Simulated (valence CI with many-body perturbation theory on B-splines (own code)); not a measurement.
Missing levels of Fl¹⁰⁷⁺

Calculated by relativistic CI+MBPT: five valence electrons over a frozen Dirac-Fock core [He], radial functions for each j: 11 s, 11 p, 10 d, 8 f, 5 g, 2 h, with the one-electron correlation potential Σ1 (screened to all orders), the two-electron term Σ2, the three-electron term Σ3, Breit, model QED; selected single and double excitations, second order for the rest, scaled by the run's own slope (own B-spline code, finite nucleus).

No measured spectrum was set against this ion. As an estimate, large intervals hold to a few tenths of a per cent, small ones and those within an open d or f shell to about a per cent. Among the levels kept, up to 5100 cm⁻¹ of a level comes from second order outside the variational space, and about a tenth of that is noise between levels of different J, which matters for small intervals. The start configuration was taken from a lighter ion of the sequence.

| Level | E (× 10³ cm⁻¹) |
| --- | --- |
| (2s^2 2p1/2^2 2p3/2) J=3/2 | 0.00 |
| (2s^2 2p1/2 2p3/2^2) J=3/2 | ? |
| (2s^2 2p1/2 2p3/2^2) J=5/2 | 99522 |
| (2s^2 2p1/2 2p3/2^2) J=1/2 | 100490 |
| (2s 2p1/2^2 2p3/2^2) J=5/2 | 104280 |
| (2s 2p1/2^2 2p3/2^2) J=1/2 | ? |
| (2s 2p1/2^2 2p3/2^2) J=3/2 | 106000 |
| (2s^2 2p1/2^2 3s) J=1/2 | 157370 |
| (2s^2 2p1/2^2 3p1/2) J=1/2 | ? |
| (2s^2 2p1/2^2 3p3/2) J=3/2 | 188230 |
| (2s^2 2p1/2^2 3d3/2) J=3/2 | 189420 |
| (2s^2 2p1/2^2 3d5/2) J=5/2 | 195150 |
| (2s^2 2p3/2^3) J=3/2 | ? |
| (2s 2p1/2 2p3/2^3) J=3/2 [a] | 204510 |
| (2s 2p1/2 2p3/2^3) J=5/2 | 204770 |
| (2s 2p1/2 2p3/2^3) J=3/2 [b] | 206040 |
| (2s 2p1/2 2p3/2^3) J=1/2 | 206080 |
| (2p1/2^2 2p3/2^3) J=3/2 | ? |
| (2s^2 2p1/2^2 4s) J=1/2 | 242680 |
| (2s^2 2p1/2^2 4p1/2) J=1/2 | ? |

Levels are named by their leading jj configuration (3d3/2^4 stands for four electrons in 3d with j = 3/2), which in mixed levels can hold well under half, so a name can repeat and another be missing. Letters in brackets count levels of one name in rising energy.

**Question.** The levels stand in rising order. What does the calculation give for the missing energies?

**Answer.** (2s^2 2p1/2 2p3/2^2) J=3/2 99445; (2s 2p1/2^2 2p3/2^2) J=1/2 105970; (2s^2 2p1/2^2 3p1/2) J=1/2 158860; (2s^2 2p3/2^3) J=3/2 200680; (2p1/2^2 2p3/2^3) J=3/2 211480; (2s^2 2p1/2^2 4p1/2) J=1/2 243230.

Cost: a run of the calculation behind this took 74 s of wall time on one thread of Arm Neoverse V1. The host was shared, so the time is rough.
